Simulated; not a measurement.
Species: a nucleus of charge 104.4 with 104 electrons. Configuration: [Rn] 5f14 6d2 7s2.

All-electron calculation, Dirac Kohn-Sham, PBEsol, spin-unpolarised, spherical densities, finite nucleus; open shells are shared between the two j in proportion to 2j + 1; Fermi nuclear charge, rms radius 5.95 fm (estimated from 0.836 A^(1/3) + 0.57 fm). Program: a radial shooting solver on a logarithmic mesh with Libxc functionals.

Energy parts (hartree):
total: -39104.0888
kinetic: 52034.2410
electron-nucleus: -104805.9183
Hartree: 14268.7230
exchange-correlation: -601.1345

Orbitals (lengths in bohr, moments of r in powers of bohr; <r^-3> diverges for s and p1/2; r(max) is where P^2 peaks):
orbital,occ.,eigenvalue (hartree),<r>,<1/r>,r(max),<r^-3>
1s1/2,2,-5830.185,0.01118,157.1,0.006304,-
2s1/2,2,-1145.858,0.04595,41.06,0.03952,-
2p1/2,2,-1112.374,0.03635,41.27,0.02689,-
2p3/2,4,-842.7254,0.04842,26.43,0.03760,56510
3s1/2,2,-300.5741,0.1207,14.65,0.1126,-
3p1/2,2,-284.6441,0.1123,14.61,0.1032,-
3p3/2,4,-220.5086,0.1338,10.66,0.1241,14840
3d3/2,4,-195.4866,0.1145,10.57,0.09439,2675
3d5/2,6,-183.6119,0.1206,9.892,0.09971,1889
4s1/2,2,-82.15012,0.2596,6.275,0.2495,-
4p1/2,2,-74.57720,0.2558,6.180,0.2441,-
4p3/2,4,-56.83090,0.2962,4.829,0.2832,4195
4d3/2,4,-44.93542,0.2887,4.660,0.2694,729.5
4d5/2,6,-41.87323,0.3000,4.420,0.2799,498.5
4f5/2,6,-26.19880,0.2808,4.194,0.2315,132.0
4f7/2,8,-25.32681,0.2862,4.104,0.2360,121.1
5s1/2,2,-19.62348,0.5220,2.873,0.5028,-
5p1/2,2,-16.39239,0.5346,2.765,0.5106,-
5p3/2,4,-11.60974,0.6181,2.240,0.5869,1122
5d3/2,4,-6.89073,0.6677,2.024,0.6153,170.2
5d5/2,6,-6.19304,0.6953,1.925,0.6385,113.7
5f5/2,6,-0.89450,0.9123,1.450,0.7276,18.23
5f7/2,8,-0.77972,0.9412,1.406,0.7432,16.21
6s1/2,2,-3.02671,1.132,1.206,1.039,-
6p1/2,2,-2.01176,1.244,1.083,1.113,-
6p3/2,4,-1.22739,1.518,0.8537,1.330,168.0
6d3/2,0.8,-0.21833,2.419,0.5370,1.804,10.35
6d5/2,1.2,-0.17889,2.642,0.4907,1.943,6.077
7s1/2,2,-0.31765,3.110,0.4050,2.674,-

The highest occupied level is 6d5/2 at -4.868 eV. The density falls to 0.001 e/bohr^3 at r = 4.77 bohr.

Time and hardware: the run behind this needed 0.24 s of wall time on one thread (processor not recorded).
